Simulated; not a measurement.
All-electron atom: Sn3+ in [Kr] 4d10 5s1. Method: scalar-relativistic Kohn-Sham, PBE, spin-polarised, spherical densities, point nucleus; open shells are filled with parallel spins first (spin-orbit coupling, left out, can overturn this in heavy ions); computed with a radial shooting solver on a logarithmic mesh with Libxc functionals.

Normalised radial functions P(r) = r R(r), r in bohr:

```
   r/bohr * 4s up, o 4d up, + 4d down (the largest magnitude, 1.27, reaches the edge; | marks zero, & curves that meet)
  0.00273                             &  *
 0.003612                             &  *
 0.004817                             &   *
 0.006425                             &    *
 0.008502                             &     *
  0.01134                             &     *
    0.015                             &     *
  0.02001                             &    *
  0.02669                             &   *
  0.03531                             *&
   0.0471                         *   | &
  0.06232                     *       |  &
  0.08312                   *         |    &
   0.1109                     *       |      &
   0.1467                             *         &
   0.1956                             |          *&
   0.2609                             |         &     *
   0.3452                             |   &    *
   0.4605                    *  &     |
   0.6093     *       &               |
   0.8126  *    &                     |
    1.084        &  *                 |
    1.434              &      *       |
    1.913                     &     * |
    2.551                          &  *
    3.375                            &*
    4.502                             &
    5.957                             &
    7.945                             &
```

4s up: eigenvalue -163.47 eV, 3 radial nodes at r = 0.0363, 0.145, 0.402 bohr, <r> = 0.818 bohr, 90 % of the charge inside 1.18 bohr. 4d up: eigenvalue -55.199 eV, 1 radial node at r = 0.388 bohr, <r> = 1.08 bohr, 90 % of the charge inside 1.68 bohr. 4d down: eigenvalue -54.888 eV, 1 radial node at r = 0.388 bohr, <r> = 1.08 bohr, 90 % of the charge inside 1.66 bohr.

Time and hardware: the run behind this took 0.21 s (wall time) on one thread of Arm Neoverse V2. The host was shared with other jobs, which can slow a run.
